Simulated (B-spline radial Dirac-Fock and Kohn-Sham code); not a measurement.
**Bh⁴⁺: non-radiative channels of the 4f5/2 vacancy**

System: the Bh⁴⁺ ion, [Rn] 5f14 6d3 (predicted ground configuration).

These are calculated numbers from a radial B-spline solver; the model is independent-particle rates on relativistic LDA orbitals of the hole state (multipoles up to L = 3, Coulomb Auger matrix elements, transition energies from Dirac-Fock). Kinetic energies are configuration averages from the vacuum level; the two-hole energies are estimated from single-hole states.

```
transition  kinetic energy (eV)  width (meV)  share (%)
   N6-O2O5                 9.10         43.9        3.5
   N6-O1O6                82.89         97.2        7.8
   N6-O1O7                87.14         25.7        2.1
   N6-O2P1                122.9         7.17        0.6
   N6-O3O4                139.4         38.0        3.0
   N6-O2P2                159.8         3.99        0.3
   N6-O3O5                163.7         23.8        1.9
   N6-O2O6                184.0         89.7        7.2
   N6-O2O7                187.4         18.0        1.4
   N6-O2P3                191.0         6.05        0.5
   N6-O4O5                309.7         11.7        0.9
   N6-O3O6                335.6          132       10.6
   N6-O3O7                340.2         7.24        0.6
   N6-O4O6                485.3          119        9.5
   N6-O4O7                487.4         9.76        0.8
   N6-O5O6                505.9          180       14.4
   N6-O5O7                511.4         4.08        0.3
   N6-O6P1                617.4         17.4        1.4
   N6-O6P2                654.1         16.8        1.3
   N6-O6O6                679.6          124        9.9
   N6-O6O7                683.2          203       16.2
   N6-O6P3                685.1         22.2        1.8
   N6-O6P4                725.9         4.21        0.3
   N6-O6P5                728.0         6.26        0.5
```

The listed channels hold 97 % of the non-radiative rate. Summed by principal shells, of 1.25 eV in all: NOO 91.0 %, NOP 8.9 %.
